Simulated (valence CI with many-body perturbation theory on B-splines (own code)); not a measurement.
# Db92+: calculated level list

Calculated by configuration interaction combined with many-body perturbation theory (CI+MBPT): three valence electrons over a frozen Dirac-Fock core [Ne], radial functions for each j: 11 s, 11 p, 10 d, 8 f, 5 g, 2 h, with the one-electron correlation potential Σ1, the two-electron term Σ2, the three-electron term Σ3, Breit, model QED; selected CI, second order for the rest, scaled by the run's own slope (own B-spline code, finite nucleus).

The last digits are not significant, and no measured levels were compared; by estimate large intervals hold to a few tenths of a per cent, small ones and those within an open d or f shell to about a per cent.

Levels 46 to 90 of 172, with energies above the lowest level, (3s^2 3p1/2) J=1/2. "Leading %" is the weight of the configuration and term that name the level; weights of strongly mixed levels are sums over their largest components and can fall short, so below about 35 % the name and the second component can differ from the true leading terms, or belong to a minority configuration. In the jj column 3d3/2^4 stands for four electrons in 3d with j = 3/2. Lifetimes count E1, E2, E3, M1 and M2 decay at the calculated energies, and are blank where another channel may lead or the interval is too uncertain; long ones can be off by a factor of two.

```csv
No.,Configuration,Term,J,E (eV),Leading %,Leading jj,Second component,Lifetime
46,3s 3d2,4P,1/2,5254.8,36,3s 3d3/2^2 (70 %),26 % 3s 3d2 2S,5.67 fs
47,3s 3p 3d,2D°,3/2,5259.3,45,3s 3p3/2 3d5/2 (99 %),34 % 3s 3p 3d 2P°,96.1 fs
48,3s 3p 3d,2F°,7/2,5283.8,70,3s 3p3/2 3d5/2 (100 %),18 % 3s 3p 3d 4D°,11.8 fs
49,3s 3p 3d,2P°,1/2,5294.4,82,3s 3p3/2 3d5/2 (99 %),9 % 3s 3p 3d 4D°,231 fs
50,3s 3p 3d,2P°,3/2,5312.7,72,3s 3p3/2 3d5/2 (100 %),10 % 3s 3p 3d 4P°,11.5 fs
51,3s 3p 3d,2D°,5/2,5315.3,61,3s 3p3/2 3d5/2 (99 %),22 % 3s 3p 3d 2F°,12.1 fs
52,3p 3d2,4G°,5/2,5442.3,50,3p1/2 3d3/2^2 (100 %),38 % 3p 3d2 2F°,62.6 fs
53,3p 3d2,2P°,1/2,5515.2,50,3p1/2 3d3/2^2 (100 %),35 % 3p 3d2 4D°,18.8 fs
54,3p 3d2,2D°,3/2,5517.6,43,3p1/2 3d3/2^2 (100 %),32 % 3p 3d2 4F°,9.61 fs
55,3p2 3d,4D,7/2,5538.3,47,3p1/2 3p3/2 3d5/2 (92 %),26 % 3p2 3d 4F,21.4 fs
56,3p2 3d,2G,9/2,5543.5,53,3p1/2 3p3/2 3d5/2 (80 %),27 % 3p2 3d 4F,57.5 fs
57,3p2 3d,2P,3/2,5555.4,50,3p1/2 3p3/2 3d5/2 (90 %),18 % 3p2 3d 4P,26.3 fs
58,3p2 3d,2D,5/2,5557.9,37,3p1/2 3p3/2 3d5/2 (79 %),13 % 3p2 3d 2F,43.5 fs
59,3s 3d2,4F,7/2,5568.3,37,3s 3d3/2 3d5/2 (50 %),27 % 3p2 3d 2F,33.6 fs
60,3p2 3d,4P,5/2,5580.8,41,3p1/2 3p3/2 3d5/2 (87 %),28 % 3p2 3d 2F,19.6 fs
61,3s 3d2,4F,5/2,5591.8,56,3s 3d3/2 3d5/2 (92 %),16 % 3s 3d2 4P,15.7 fs
62,3p2 3d,2P,1/2,5592.6,36,3p1/2 3p3/2 3d5/2 (70 %),30 % 3p2 3d 2S,86.4 fs
63,3p2 3d,2D,3/2,5602.4,34,3p1/2 3p3/2 3d5/2 (63 %),30 % 3s 3d2 4P,16.2 fs
64,3s 3d2,4P,3/2,5602.8,52,3s 3d3/2 3d5/2 (81 %),12 % 3s 3d2 2D,24.6 fs
65,3s 3d2,4F,7/2,5604.5,36,3s 3d3/2 3d5/2 (65 %),28 % 3s 3d2 2G,15.4 fs
66,3s 3d2,2G,9/2,5624.7,60,3s 3d3/2 3d5/2 (80 %),21 % 3s 3d2 4F,10.4 fs
67,3s 3d2,2G,7/2,5636.0,51,3s 3d3/2 3d5/2 (76 %),21 % 3s 3d2 2F,10.8 fs
68,3s 3d2,2F,5/2,5636.7,39,3s 3d3/2 3d5/2 (73 %),24 % 3s 3d2 4P,9.27 fs
69,3s 3d2,2P,3/2,5649.8,35,3s 3d3/2 3d5/2 (71 %),18 % 3s 3d2 2D,9.16 fs
70,3s 3d2,2P,1/2,5663.0,45,3s 3d3/2 3d5/2 (69 %),24 % 3s 3d2 4P,8.64 fs
71,3p 3d2,4G°,7/2,5868.8,52,3p1/2 3d3/2 3d5/2 (100 %),17 % 3p 3d2 2G°,464 fs
72,3p 3d2,2D°,5/2,5873.6,24,3p1/2 3d3/2 3d5/2 (100 %),23 % 3p 3d2 4F°,231 fs
73,3p 3d2,4D°,3/2,5884.1,41,3p1/2 3d3/2 3d5/2 (100 %),19 % 3p 3d2 2D°,334 fs
74,3p 3d2,4P°,1/2,5889.9,50,3p1/2 3d3/2 3d5/2 (100 %),28 % 3p 3d2 4D°,438 fs
75,3p 3d2,2H°,9/2,5890.4,57,3p1/2 3d3/2 3d5/2 (100 %),31 % 3p 3d2 2G°,540 fs
76,3p 3d2,2D°,5/2,5934.4,28,3p1/2 3d3/2 3d5/2 (100 %),17 % 3p 3d2 4D°,14.7 fs
77,3p 3d2,2F°,7/2,5942.3,50,3p1/2 3d3/2 3d5/2 (100 %),29 % 3p 3d2 2G°,15.3 fs
78,3p 3d2,2P°,3/2,5952.1,34,3p1/2 3d3/2 3d5/2 (100 %),23 % 3p 3d2 4D°,13.9 fs
79,3s 3d2,4F,9/2,5994.5,76,3s 3d5/2^2 (100 %),24 % 3s 3d2 2G,239 fs
80,3s 3d2,2D,5/2,6019.6,49,3s 3d5/2^2 (100 %),43 % 3s 3d2 4P,209 fs
81,3s 3d2,2F,7/2,6032.5,63,3s 3d5/2^2 (98 %),20 % 3s 3d2 2G,181 fs
82,3s 3d2,2D,3/2,6041.6,44,3s 3d5/2^2 (99 %),43 % 3s 3d2 2P,167 fs
83,3s 3d2,2S,1/2,6069.9,62,3s 3d5/2^2 (99 %),22 % 3s 3d2 4P,168 fs
84,3p 3d2,4D°,7/2,6311.5,41,3p1/2 3d5/2^2 (100 %),28 % 3p 3d2 2F°,260 fs
85,3p 3d2,2G°,9/2,6320.8,38,3p1/2 3d5/2^2 (100 %),26 % 3p 3d2 4G°,299 fs
86,3p 3d2,2P°,3/2,6330.7,30,3p1/2 3d5/2^2 (100 %),24 % 3p 3d2 2D°,237 fs
87,3p 3d2,2F°,5/2,6335.9,39,3p1/2 3d5/2^2 (100 %),29 % 3p 3d2 2D°,255 fs
88,3p 3d2,2P°,1/2,6375.2,70,3p1/2 3d5/2^2 (100 %),21 % 3p 3d2 4D°,204 fs
89,3p3,2P°,3/2,6968.1,50,3p3/2^3 (100 %),28 % 3p3 2D°,5.03 fs
90,3p2 3d,2D,3/2,7270.9,30,3p3/2^2 3d3/2 (100 %),27 % 3p2 3d 4P,5.45 fs
```

Where two levels of one J and parity lie close, their mixing, g and order are uncertain.

Timing: the calculation behind this needed 81 s of wall time on one thread of Intel Xeon Platinum 8559C (Emerald Rapids). The host was shared, so the time is rough.
